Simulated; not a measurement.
CH5AlOSi can be A, `C[SiH]1[O][AlH]1`, or B, `[AlH2][CH]1O[SiH2]1`.

Program: an electronic-structure code. Geometries: PBE0-D4/def2-TZVP. ΔE: electronic, gas phase. CCSD(T)/CBS adds triple-zeta CCSD(T) − MP2 to the extrapolated MP2 energy (def2 sets, frozen cores). DFT in def2-TZVPP. B3LYP here is the variant with VWN-RPA as its local correlation; programs differ in this.

Task: Which isomer does CCSD(T)/CBS put lower? Give the gap. (An estimate is asked.)

Result: The calculation gave: A, by 226.0 kJ/mol.

Task: Give E(B) − E(A) in kJ/mol with HF/def2-TZVPP, BLYP-D4, CCSD/def2-TZVPP, B3LYP-D4, CCSD(T)/def2-SVP, r2SCAN-D4, B3LYP. (Best estimate.)

Result: the program gave: HF/def2-TZVPP 217.8, BLYP-D4 216.4, CCSD/def2-TZVPP 224.5, B3LYP-D4 221.4, CCSD(T)/def2-SVP 216.8, r2SCAN-D4 229.3, B3LYP 222.5. None reverses the order clearly.

Task: Does the order hold for the free energy at 298.15 K (harmonic terms from PBE0-D4)? (Estimate.)

Result: Computed: Yes: G(B) − G(A) = +208.4 kJ/mol.

Largest T1 diagnostic: 0.015.

In def2-TZVPP, CCSD(T) changes the Hartree–Fock value by +6.5 kJ/mol (the triples alone add −0.2 kJ/mol) and MP2 changes it by +10.1 kJ/mol. Leaving LDA and LC-ωPBE aside and taking each functional with its dispersion term where it has one, the values, not all of them listed here, spread over 15.3 kJ/mol, from BLYP-D4 to r2SCAN0-D4. LDA lies +7.4 kJ/mol from PBE without D4.

Wall times of runs on species here (9 atoms): BLYP-D4/def2-TZVPP single point (2 runs), 2.8 s each; PBE0-D4/def2-TZVPP single point (2 runs), 3.4 to 3.8 s each; r2SCAN0-D4/def2-TZVPP single point (2 runs), 7 s each; PBE0-D4/def2-TZVP vibrational analysis (2 runs), 2.3 to 2.5 min each. They ran on 2 threads of Arm Neoverse V1. The hosts were shared, so the times are rough. The program was a development build.
